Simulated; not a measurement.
The nitrogen ion N3+, configuration [He] 2s2. All-electron calculation, Dirac Kohn-Sham, PBE, spin-unpolarised, spherical densities, finite nucleus; Fermi nuclear charge, rms radius 2.5582 fm. Program: a radial shooting solver on a logarithmic mesh with Libxc functionals.

Normalised radial functions P(r) = r R(r) (large component), r in bohr:

r          1s1/2
0.008781  0.2917
0.009666  0.3191
0.01073   0.3514
0.01181   0.3839
0.0131    0.4220
0.01442   0.4602
0.01587   0.5014
0.01761   0.5495
0.01939   0.5973
0.02151   0.6529
0.02368   0.7078
0.02628   0.7712
0.02892   0.8332
0.03184   0.8986
0.03533   0.9729
0.03889   1.0446
0.04315   1.1251
0.0475    1.2014
0.0527    1.2856
0.05801   1.3638
0.06386   1.4415
0.07085   1.5238
0.07799   1.5967
0.08654   1.6704
0.09526   1.7318
0.1057    1.7890
0.1164    1.8312
0.1281    1.8612
0.1421    1.8779
0.1564    1.8767
0.1736    1.8559
0.1911    1.8173
0.212     1.7541
0.2334    1.6760
0.2569    1.5799
0.285     1.4574
0.3138    1.3301
0.3482    1.1807
0.3832    1.0363
0.4252    0.8780
0.4681    0.7348
0.5152    0.5991
0.5717    0.4652
0.6293    0.3568
0.6983    0.2577
0.7686    0.1835
0.8529    0.1212
0.9388    0.0788
1.033     0.0486
1.147     0.0271
1.262     0.0148
1.401     0.0071
1.542     0.0033
1.711     0.0013
1.883     0.0005
2.073     0.0002
2.3       0.0001
2.532     0.0000
2.809     0.0000
3.092     0.0000
3.431     0.0000
3.777     0.0000

1s1/2: eigenvalue -450.83 eV, 0 radial nodes, <r> = 0.229 bohr, 90 % of the charge inside 0.410 bohr.

The run behind this took 0.04 s of wall time on one thread (processor not recorded).
